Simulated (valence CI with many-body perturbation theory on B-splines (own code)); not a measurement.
## Rn⁷³⁺: key properties

Method: relativistic CI+MBPT: three valence electrons over a frozen Dirac-Fock core [Ne], a basis of 9 s, 9 p, 8 d, 6 f, 3 g, 1 h functions for each j, with the one-electron correlation potential Σ1 (screened to all orders), the two-electron term Σ2, the three-electron term Σ3, Breit, model QED; selected single and double excitations, second order for the rest, scaled by the run's own slope (own B-spline code, finite nucleus).

The last digits are not significant, and no measured levels were compared; by estimate large intervals hold to a few tenths of a per cent, small ones and those within an open d or f shell to about a per cent.

Levels are named by their leading jj configuration (3d3/2^4 stands for four electrons in 3d with j = 3/2), which in mixed levels can hold well under half, so a name can repeat and another be missing.

Rates and lifetimes use the calculated energies. Strong lines usually hold to 10 to 20 %, long lifetimes can be off by a factor of two.

Q: What is the ground level?

A: (3s^2 3p1/2) J=1/2, composition 100 % 3s2.3p 2P°, g = 0.639.

Q: Where does the other parity begin?

A: At (3s 3p1/2^2) J=1/2, 15.85 Ry.

Q: How well does LS coupling describe the low levels?

A: Among the lowest 20 levels the leading LS term, summed over configurations, holds 59 % on average. For single configurations the figures are 56 % in LS and 92 % in jj coupling. Terms mix most in the J = 3/2 level at 88.08 Ry, where the leading one holds 31 %.

Q: Among levels below 153.36 Ry, which E1 lines absorb most strongly from the ground level?

A: to (3s^2 3d3/2) J=3/2 at 1.193 nm, f = 0.625; to (3s 3p1/2 3p3/2) J=1/2 at 1.252 nm, f = 0.254; to (3s 3p1/2 3p3/2) J=3/2 at 1.271 nm, f = 0.112.

Q: What is the ionisation energy?

A: 9781.3 eV; NIST lists 9780 ± 90 eV (theoretical).

Q: What are the static dipole polarisabilities of the lowest levels?

A: (3s^2 3p1/2) J=1/2 0.00124 bohr³, of which the core gives 2.20e-05.

The calculation behind this took 25 s on one thread of Arm Neoverse N1. The host was shared with other jobs, which can slow a run.
